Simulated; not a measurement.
The numbers below are computed, except where a source is named.
Task: The table gives one normalised radial function P(r) = r R(r) of Hs2+ in [Rn] 5f14 6d4 7s1 7f1 (r in bohr). Code: a radial shooting solver on a logarithmic mesh with Libxc functionals. Model: scalar-relativistic Kohn-Sham, PBEsol, spin-polarised, spherical densities, finite nucleus; open shells are filled with parallel spins first (spin-orbit coupling, left out, can overturn this in heavy ions); Fermi nuclear charge, rms radius 5.97 fm (estimated from 0.836 A^(1/3) + 0.57 fm).

r            P
0.0005521   0.0384
0.0007788   0.0462
0.001107    0.0548
0.001562    0.0632
0.002221    0.0705
0.003158    0.0741
0.004455    0.0710
0.006334    0.0563
0.008935    0.0267
0.0127     -0.0198
0.01792    -0.0718
0.02548    -0.1051
0.03594    -0.0797
0.05111     0.0232
0.07267     0.1350
0.1025      0.1040
0.1458     -0.1039
0.2056     -0.1889
0.2924      0.0867
0.4124      0.2726
0.5864     -0.0949
0.8271     -0.4209
1.176      -0.0476
1.672       0.6071
2.359       0.7713
3.354       0.4232
4.731       0.1081
6.728       0.0101
9.49        0.0003
13.49       0.0000
19.03       0.0000
27.06       0.0000

Which n and l does it have? It may be an empty orbital.

Result: n = 7, l = 0: the number of nodes gives n - l - 1 = 6, the rise at small r (about r^(l+1), flatter next to the nucleus through relativity) gives l, and the extent must fit the shell. The curve is that of 7s up; the table hardly tells the two spins apart. 7s up: eigenvalue -30.993 eV, 6 radial nodes at r = 0.0111, 0.0479, 0.124, 0.269, 0.550, 1.21 bohr, <r> = 2.36 bohr, 90 % of the charge inside 3.32 bohr.

The calculation behind this took 0.44 s of wall time on one thread (processor not recorded).
